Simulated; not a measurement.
Nudged elastic band run: NaOs12

input.yaml

```yaml
crystal:
  lattice:
    - [5.48, 0.0, 0.0]
    - [-4.11, 7.118729, 0.0]
    - [0.0, 0.0, 4.32646]
  atoms:
    - { symbol: Os, position: [-0.02352202, -0.00451819, -0.0345459] }
    - { symbol: Os, position: [0.15016492, 0.23305477, 0.51524728] }
    - { symbol: Os, position: [0.00497043, 0.33909111, 0.02216444] }
    - { symbol: Os, position: [0.18834299, 0.56145222, 0.49404728] }
    - { symbol: Os, position: [-0.01139145, 0.65945983, 0.02501507] }
    - { symbol: Os, position: [0.10087704, 0.83502072, 0.54318623] }
    - { symbol: Os, position: [0.51089232, -0.01219672, -0.09200449] }
    - { symbol: Os, position: [0.7284343, 0.27445782, 0.54448558] }
    - { symbol: Os, position: [0.49637838, 0.34985839, -0.01179743] }
    - { symbol: Os, position: [0.64102478, 0.55106415, 0.49319754] }
    - { symbol: Os, position: [0.50473263, 0.67207555, -0.00086832] }
    - { symbol: Os, position: [0.66875328, 0.89589645, 0.45442624] }
    - { symbol: Na, position: [0.36776091, 0.07976701, 0.29448298] }
basis:
  ecutwfc: 420.0
kpoints:
  mp_grid: { grid: [4, 3, 4] }
hamiltonian:
  xc: lda
scf:
  occupations: { method: gaussian, width: 0.05 }
  lower_state_search: "off"
neb:
  images: 5
  f_tol: 0.05
  initial_path: idpp
  max_iterations: 41
  optimiser: fire
  final_atoms:
    - { symbol: Os, position: [-0.02194034, -0.00341174, 0.03474977] }
    - { symbol: Os, position: [0.15187216, 0.23431021, 0.48479926] }
    - { symbol: Os, position: [0.0066472, 0.34029755, -0.02196487] }
    - { symbol: Os, position: [0.18991193, 0.56269954, 0.50638318] }
    - { symbol: Os, position: [-0.00970826, 0.66072722, -0.02452652] }
    - { symbol: Os, position: [0.10261647, 0.83640428, 0.45732448] }
    - { symbol: Os, position: [0.51234109, -0.01102426, 0.09217468] }
    - { symbol: Os, position: [0.73015918, 0.27567217, 0.45569518] }
    - { symbol: Os, position: [0.4982038, 0.35125669, 0.01204662] }
    - { symbol: Os, position: [0.64287804, 0.55241798, 0.50708687] }
    - { symbol: Os, position: [0.50620654, 0.67331835, 0.00118073] }
    - { symbol: Os, position: [0.67024453, 0.89708704, 0.5457413] }
    - { symbol: Na, position: [0.36968998, 0.08119397, 0.70576614] }
  order_check: true
```

Launched with:

```bash
$ dft run input.yaml --threads 4 --pin off --max-ram 10240MiB --backend cpu --events-out ev --progress --plain --runs-dir out
```

Output, in part (warnings, iteration lines):

```
NEB end point (image 0): max|allowed force component| = 8.052e-3 eV/Å (the criterion of neb.relax_end_points is 1.000e-2)
NEB end point (image 6): max|allowed force component| = 1.703e-2 eV/Å (the criterion of neb.relax_end_points is 1.000e-2)
NEB iter   1: max|band force component| = 2.885e0 eV/Å  barrier→ = 2.5128 eV  barrier← = 2.5128 eV  Δτ_max = 0.0547 Å  (54 SCF iters)
NEB iter   2: max|band force component| = 2.154e0 eV/Å  barrier→ = 1.8871 eV  barrier← = 1.8871 eV  Δτ_max = 0.0820 Å  (34 SCF iters)
NEB iter   3: max|band force component| = 1.920e0 eV/Å  barrier→ = 1.6103 eV  barrier← = 1.6103 eV  Δτ_max = 0.0076 Å  (36 SCF iters)
NEB iter   4: max|band force component| = 1.653e0 eV/Å  barrier→ = 1.5699 eV  barrier← = 1.5699 eV  Δτ_max = 0.0133 Å  (30 SCF iters)
NEB iter   5: max|band force component| = 1.156e0 eV/Å  barrier→ = 1.5177 eV  barrier← = 1.5177 eV  Δτ_max = 0.0171 Å  (30 SCF iters)
NEB iter   6: max|band force component| = 7.314e-1 eV/Å  barrier→ = 1.4827 eV  barrier← = 1.4827 eV  Δτ_max = 0.0181 Å  (30 SCF iters)
NEB iter   7: max|band force component| = 1.065e0 eV/Å  barrier→ = 1.4669 eV  barrier← = 1.4668 eV  Δτ_max = 0.0156 Å  (30 SCF iters)
NEB iter   8: max|band force component| = 1.069e0 eV/Å  barrier→ = 1.4525 eV  barrier← = 1.4525 eV  Δτ_max = 0.0186 Å  (30 SCF iters)
[... lines left out ...]
NEB iter  41: max|band force component| = 6.651e-2 eV/Å  barrier→ = 1.3277 eV  barrier← = 1.3276 eV  CI = image 3  Δτ_max = 0.0008 Å  (30 SCF iters)
Error: NEB band did not converge after 41 iterations: max|band force component| = 6.65e-2 eV/Å (threshold 5.0e-2); raise `neb.max_iterations` in a new run, which can start from the last band evaluated (`neb.initial_path`, with `crystal.atoms` and `neb.final_atoms` set to its first and last images), …
```

It did not converge within its limit. The band didn't meet its force threshold, so its energies are provisional: the largest band force was still 0.07 eV/Å, and over the last iterations the top stayed at 1.33 eV. Limits of this set-up: coarse k mesh, a small cell, in which the defect meets its images, a typed lattice constant that wasn't relaxed here.

Final band:

```tsv
image	path coordinate (Å)	energy (eV)
0	0.00	0.00
1	0.38	0.26
2	0.75	0.94
3	1.12	1.33
4	1.49	0.94
5	1.87	0.26
6	2.24	0.00
```

Run time: 46 min on 4 threads of AMD EPYC 7B13 (Zen 3), on a shared host, peak memory 2.4 GiB.
